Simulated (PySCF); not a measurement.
An unknown is described by computed data only.

Formula: C4H8N2Si2.

| Item | Value |
| --- | --- |
| 1H NMR | chemical shifts (computed TMS as zero) by class: 4.92 (1 H), 4.44 (1 H), 4.40 (1 H), 2.16 (3 H), 0.85 (2 H) ppm [GIAO PBE0/pcSseg-1] |
| Polarisability | 111.6 au [CAM-B3LYP/def2-SVPD] |
| UV, first state | lowest singlet excitation: 5.92 eV (210 nm, f = 0.000) [TDDFT CAM-B3LYP/def2-SVPD] |
| Triplet | lowest triplet excitation (Tamm–Dancoff): 4.99 eV [TDA CAM-B3LYP/def2-SVPD] |
| 13C NMR | chemical shifts (computed TMS as zero) by class: 127.5 (1 C), 118.5 (1 C), 74.4 (1 C), 6.4 (1 C) ppm [GIAO PBE0/pcSseg-1] |
| Rotational structure | rotational constants A, B, C: 1.911, 0.680, 0.653 GHz [GFN2-xTB] |
| NMR, other nuclei | isotropic shieldings of nuclei other than C and H, by class: -89 (1 N), 256 (1 N), 416 (1 Si), 449 (1 Si) ppm [GIAO PBE0/pcSseg-1] |

Electronic properties: PySCF, gas phase, density fitting. Levels stand in brackets. Isolated species at its GFN2-xTB geometry (one conformer only). GFN2-xTB frequencies show an imaginary mode (22i cm⁻¹), so this geometry is no minimum at that level. NMR values are class means; diastereotopic atoms form classes of their own.

Problem. Give a SMILES that accounts for the data.

Solution. Numbering: `[CH3:1][C:2]#[C:3][SiH2:4][Si@@H:5]([NH2:6])[C:7]#[N:8]`. Its formula, C4H8N2Si2, gives 4 degrees of unsaturation: 0 rings and 4 π bonds in the structure found. 4 carbons fall into 4 classes; from least to most shielded: cyano carbon [C7] (127.5 ppm), alkyne carbon [C2] (118.5 ppm), alkyne carbon [C3] (74.4 ppm), propargylic carbon [C1] (6.4 ppm). Hydrogen classes from least to most shielded: 1 H on an SiH silicon, Si5 (4.92 ppm), 1 H on an SiH2 silicon, Si4 (4.44 ppm), 1 H on an SiH2 silicon, Si4 (4.40 ppm), 3 H on a propargylic carbon, C1 (2.16 ppm), 2 H on a silicon-bound nitrogen, N6 (0.85 ppm). The other shieldings belong to: -89 ppm, cyano nitrogen [N8]; 256 ppm, silicon-bound nitrogen [N6]; 416 ppm, SiH silicon [Si5]; 449 ppm, SiH2 silicon [Si4]. The optimised geometry has point group C1 and is an asymmetric top. Structure: `C(#C[SiH2][Si@H](C#N)N)C`. Computed isomers that give other values at the same levels: `C[SiH2]C([SiH3])(C#N)C#N` (13C chemical shifts (computed TMS as zero) by class: 119.5 (2 C), -5.5 (1 C), -7.2 (1 C) ppm); `C#C[Si@]([SiH3])(C#N)NC` (13C chemical shifts (computed TMS as zero) by class: 124.6 (1 C), 103.8 (1 C), 89.1 (1 C), 33.0 (1 C) ppm); `C#C[Si@@H](CC#N)[SiH2]N` (13C chemical shifts (computed TMS as zero) by class: 127.4 (1 C), 107.4 (1 C), 85.9 (1 C), 1.3 (1 C) ppm). The assignments are read from this structure; whether some other isomer fits the data as well wasn't checked. The mirror image fits equally.

Conformer computed: `[CH3:1][C:2]#[C:3][SiH2:4][Si@@H:5]([NH2:6])[C:7]#[N:8]`: C3–Si4–Si5–N6 -36°, H–N6–Si5–Si4 35°, H–N6–Si5–Si4 178°.

Wall-clock times with 16 atoms in the input: PBE0/pcSseg-1 NMR shielding (4 runs), 32 to 56 s each; TDDFT CAM-B3LYP/def2-SVPD, 1.7 min. They ran on one thread of Arm Neoverse N1 or Arm Neoverse V1. The times give a sense of scale, and aren't a controlled comparison. The hosts were shared with other jobs, which can slow a run.
